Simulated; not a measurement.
A set of 12 reactions (ligand exchange), with CCSD(T)/CBS values in kJ/mol:

```csv
reaction,ΔE
`NB(S)[SiH2][SiH3]` + `BN[SiH2]Cl` → `BN([SiH2][SiH3])[SiH2]Cl` + `NBS`,-49.8
`[SiH3][SiH]1C[Se]1` + `O=CO` → `O=CO[SiH3]` + `C1[SiH2][Se]1`,-68.8
`[NH2][GaH][CH2]Cl` + `O[SiH3]` → `[NH2][GaH][O][SiH3]` + `CCl`,-93.4
`N/C(Cl)=[CH]/[AlH2]` + `N=CO` → `N=C[O][AlH2]` + `C=C(N)Cl`,-93.1
`O[SiH](O)C[SiH2]F` + `CN[SiH3]` → `CN([SiH3])[SiH](O)O` + `C[SiH2]F`,-57.9
`CC[O][AlH2]` + CH₃OH → `C[O][AlH2]` + `CCO`,1.5
`CB(Cl)[SiH2]O` + `N=C=O` → `CB(Cl)N=C=O` + `O[SiH3]`,-129.3
`O[SiH](O)C[SiH2]F` + `[NH2][GeH3]` → `O[SiH](O)[NH][GeH3]` + `C[SiH2]F`,-64.2
`OC(F)[O][GeH3]` + `C[SiH2]O` → `C[SiH2][O][GeH3]` + `OC(O)F`,-4.8
`[SiH3]C([SiH3])=[Se]` + `CC[SeH]` → `CC[Se][SiH3]` + `[SiH3]C=[Se]`,-54.1
`N[SiH](F)Cl` + `CNC` → `CN(C)[SiH](N)F` + HCl,30.9
`[SiH3]C([SiH3])=[Se]` + `C[O][Al]([OH])[F]` → `C[O][Al]([F])[O][SiH3]` + `[SiH3]C=[Se]`,-100.4
```

Calculated with an electronic-structure code (gas phase, PBE0-D4/def2-TZVP geometries, no zero-point term in ΔE). CCSD(T)/CBS is the MP2 limit (def2-TZVPP, def2-QZVPP) plus CCSD(T) − MP2 in def2-TZVPP, frozen cores. This one scheme is used for every species. Functionals use def2-TZVPP. For Ga, Ge, Se outer-core shells are correlated without core-valence functions, which leaves a few kJ/mol of doubt a bond. Scalar relativity is left out up to krypton. Each species was taken in one conformer, which may not be the lowest.

Q: Give the mean, mean absolute and largest difference (level minus CCSD(T)/CBS, kJ/mol) for: r2SCAN-D4, ωB97M-V, B2PLYP, PBE, r2SCAN, PBE0, MP2/def2-TZVPP, SCS-MP2/def2-TZVPP, CCSD/def2-TZVPP, CCSD(T)/def2-TZVPP, HF/def2-QZVPP, MP2/def2-QZVPP, MP2/CBS(def2), CCSD/CBS(def2). (Best estimate.)

A: the program gave:
```csv
level,mean,mean absolute,largest
r2SCAN-D4,2.7,3.7,8.9
ωB97M-V,0.5,2.3,4.5
B2PLYP,-1.7,3.3,-8.6
PBE,9.8,10.2,23.9
r2SCAN,2.8,4.0,9.3
PBE0,6.0,6.7,17.2
MP2/def2-TZVPP,-2.1,3.2,-11.5
SCS-MP2/def2-TZVPP,-4.3,4.6,-11.6
CCSD/def2-TZVPP,-2.6,2.9,-7.4
CCSD(T)/def2-TZVPP,-0.9,1.6,-4.8
HF/def2-QZVPP,-12.5,14.9,-35.0
MP2/def2-QZVPP,-1.9,2.8,-10.2
MP2/CBS(def2),-1.2,2.7,-8.9
CCSD/CBS(def2),-1.7,2.0,-5.4
```

The largest T1 diagnostic in the set is 0.018, for `N=C=O` (customary mark 0.02).

CCSD(T)/CBS is a level of theory with its own doubt, and the functionals carry their triple-zeta basis error, so these figures describe this set and don't rank the functionals.

Wall times of runs on species here (2 to 15 atoms): PBE0-D4/def2-TZVPP single point (43 runs), 0.2 to 16 s each on 2 to 4 threads, plus one NVIDIA H100 GPU for 6 of the runs; wB97M-V/def2-TZVPP single point (43 runs), 0.8 to 20 s each on 2 to 4 threads, plus one NVIDIA H100 GPU for 6 of the runs; PBE0-D4/def2-TZVP relaxation (43 runs), 0.65 s to 3.2 min each on 2 to 4 threads, plus one NVIDIA H100 GPU for 7 of the runs; PBE0-D4/def2-TZVP vibrational analysis (32 runs), 1.5 s to 4 min each on 2 to 4 threads, plus one NVIDIA H100 GPU for one of the runs. They ran on various AMD EPYC, Arm Neoverse and Intel Xeon processors (where recorded). Some hosts and some GPUs were shared with other jobs. The program was a development build.
